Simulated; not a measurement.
MoO octamethylporphyrin (C₂₈H₂₈MoN₄O). Total charge 0; singlet. Geometry PBE-D4/def2-SVP.

Cartesian coordinates in Å:
```
C 0.345 5.425 1.578
C 0.166 4.260 0.657
C -0.205 4.261 -0.676
C -0.537 5.425 -1.555
C -0.225 2.873 -1.102
C -0.509 2.437 -2.395
C -0.558 1.101 -2.817
N -0.327 -0.002 -2.013
C -0.543 -1.110 -2.815
C -0.489 -2.445 -2.389
C -0.209 -2.877 -1.094
N 0.133 -2.040 -0.046
C 0.355 -2.863 1.047
C 0.606 -2.427 2.352
C 0.660 -1.100 2.801
N 0.563 0.005 1.978
C 0.647 1.113 2.800
C 0.586 2.438 2.347
C 0.339 2.867 1.039
N 0.119 2.040 -0.052
C 0.808 0.703 4.179
C 0.944 1.638 5.339
C 0.818 -0.687 4.180
C 0.976 -1.619 5.339
C 0.182 -4.257 0.671
C 0.358 -5.418 1.598
C -0.189 -4.264 -0.662
C -0.511 -5.432 -1.539
C -0.894 -0.701 -4.161
C -1.211 -1.638 -5.283
C -0.905 0.686 -4.162
C -1.233 1.617 -5.286
H 0.148 6.385 1.065
H -0.340 5.369 2.451
H 1.378 5.470 1.984
H 0.117 5.460 -2.452
H -1.584 5.372 -1.924
H -0.421 6.387 -1.021
H -0.722 3.206 -3.150
H -0.695 -3.217 -3.143
H 0.715 -3.209 3.116
H 0.696 3.224 3.107
H 1.131 1.092 6.284
H 1.784 2.350 5.197
H 0.028 2.249 5.485
H 1.070 -1.070 6.295
H 0.109 -2.307 5.436
H 1.880 -2.256 5.232
H 0.199 -6.382 1.079
H -0.356 -5.376 2.449
H 1.378 -5.440 2.037
H -1.529 -5.349 -1.974
H 0.196 -5.509 -2.393
H -0.463 -6.387 -0.982
H -2.109 -2.254 -5.064
H -0.377 -2.344 -5.477
H -1.409 -1.092 -6.226
H -0.389 2.304 -5.509
H -1.466 1.066 -6.217
H -2.111 2.254 -5.049
Mo 0.711 0.001 -0.129
O 2.372 -0.002 -0.364
```

In the def2 sets Mo takes a core potential, while STO-3G treats all electrons; there is no spin–orbit coupling. B3LYP takes the VWN-RPA correlation. Single mean-field runs in def2-SVP are fitted with def2-universal-jkfit.

**Question.** Estimate the orbital energies around the gap (eV) with HF/STO-3G, r2SCAN-D4/def2-SVP, B97M-V/def2-SVP, B3LYP-D4/def2-SVP, PBE0-D4/def2-SVP.

**Answer.** 
```json
{"orbital": "HOMO−9", "HF/STO-3G": "-8.57", "r2SCAN-D4/def2-SVP": "-7.36", "B97M-V/def2-SVP": "-7.44", "B3LYP-D4/def2-SVP": "-8.09", "PBE0-D4/def2-SVP": "-8.40"}
{"orbital": "HOMO−8", "HF/STO-3G": "-8.15", "r2SCAN-D4/def2-SVP": "-6.90", "B97M-V/def2-SVP": "-6.89", "B3LYP-D4/def2-SVP": "-7.46", "PBE0-D4/def2-SVP": "-7.76"}
{"orbital": "HOMO−7", "HF/STO-3G": "-8.12", "r2SCAN-D4/def2-SVP": "-6.88", "B97M-V/def2-SVP": "-6.88", "B3LYP-D4/def2-SVP": "-7.44", "PBE0-D4/def2-SVP": "-7.74"}
{"orbital": "HOMO−6", "HF/STO-3G": "-7.24", "r2SCAN-D4/def2-SVP": "-6.02", "B97M-V/def2-SVP": "-6.04", "B3LYP-D4/def2-SVP": "-6.64", "PBE0-D4/def2-SVP": "-6.92"}
{"orbital": "HOMO−5", "HF/STO-3G": "-6.99", "r2SCAN-D4/def2-SVP": "-5.82", "B97M-V/def2-SVP": "-5.84", "B3LYP-D4/def2-SVP": "-6.42", "PBE0-D4/def2-SVP": "-6.69"}
{"orbital": "HOMO−4", "HF/STO-3G": "-6.92", "r2SCAN-D4/def2-SVP": "-5.78", "B97M-V/def2-SVP": "-5.80", "B3LYP-D4/def2-SVP": "-6.39", "PBE0-D4/def2-SVP": "-6.66"}
{"orbital": "HOMO−3", "HF/STO-3G": "-6.87", "r2SCAN-D4/def2-SVP": "-5.74", "B97M-V/def2-SVP": "-5.76", "B3LYP-D4/def2-SVP": "-6.34", "PBE0-D4/def2-SVP": "-6.62"}
{"orbital": "HOMO−2", "HF/STO-3G": "-4.50", "r2SCAN-D4/def2-SVP": "-5.04", "B97M-V/def2-SVP": "-5.05", "B3LYP-D4/def2-SVP": "-5.40", "PBE0-D4/def2-SVP": "-5.61"}
{"orbital": "HOMO−1", "HF/STO-3G": "-4.30", "r2SCAN-D4/def2-SVP": "-4.88", "B97M-V/def2-SVP": "-4.84", "B3LYP-D4/def2-SVP": "-5.17", "PBE0-D4/def2-SVP": "-5.37"}
{"orbital": "HOMO", "HF/STO-3G": "-3.99", "r2SCAN-D4/def2-SVP": "-3.17", "B97M-V/def2-SVP": "-3.23", "B3LYP-D4/def2-SVP": "-3.94", "PBE0-D4/def2-SVP": "-4.23"}
{"orbital": "LUMO", "HF/STO-3G": "2.95", "r2SCAN-D4/def2-SVP": "-2.80", "B97M-V/def2-SVP": "-2.77", "B3LYP-D4/def2-SVP": "-2.37", "PBE0-D4/def2-SVP": "-2.33"}
{"orbital": "LUMO+1", "HF/STO-3G": "3.08", "r2SCAN-D4/def2-SVP": "-2.78", "B97M-V/def2-SVP": "-2.74", "B3LYP-D4/def2-SVP": "-2.33", "PBE0-D4/def2-SVP": "-2.29"}
{"orbital": "LUMO+2", "HF/STO-3G": "5.96", "r2SCAN-D4/def2-SVP": "-1.34", "B97M-V/def2-SVP": "-1.30", "B3LYP-D4/def2-SVP": "-0.75", "PBE0-D4/def2-SVP": "-0.62"}
{"orbital": "LUMO+3", "HF/STO-3G": "8.26", "r2SCAN-D4/def2-SVP": "-0.60", "B97M-V/def2-SVP": "-0.46", "B3LYP-D4/def2-SVP": "0.28", "PBE0-D4/def2-SVP": "0.48"}
{"orbital": "LUMO+4", "HF/STO-3G": "9.09", "r2SCAN-D4/def2-SVP": "-0.57", "B97M-V/def2-SVP": "-0.42", "B3LYP-D4/def2-SVP": "0.32", "PBE0-D4/def2-SVP": "0.52"}
{"orbital": "LUMO+5", "HF/STO-3G": "9.12", "r2SCAN-D4/def2-SVP": "-0.13", "B97M-V/def2-SVP": "-0.04", "B3LYP-D4/def2-SVP": "0.54", "PBE0-D4/def2-SVP": "0.69"}
```

Cost: 5 timed runs behind this (inputs of 62 atoms) took 3.6 to 11 s of wall time each (median 5.5 s), on one NVIDIA H100 GPU, with 2 threads of AMD EPYC 7R13. Of these: PBE0-D4/def2-SVP single point, 4.3 s; B3LYP-D4/def2-SVP single point, 5.5 s; r2SCAN-D4/def2-SVP single point, 9 s; B97M-V/def2-SVP single point, 11 s. Launch command: `dft run in.yaml --threads 2 --pin off --events-out ev --progress --plain --max-ram 22528MiB --backend cuda --devices 0, --max-vram 18GiB`. Each time covers all that its run computed. The hosts and some GPUs were shared, and the program was a development build.
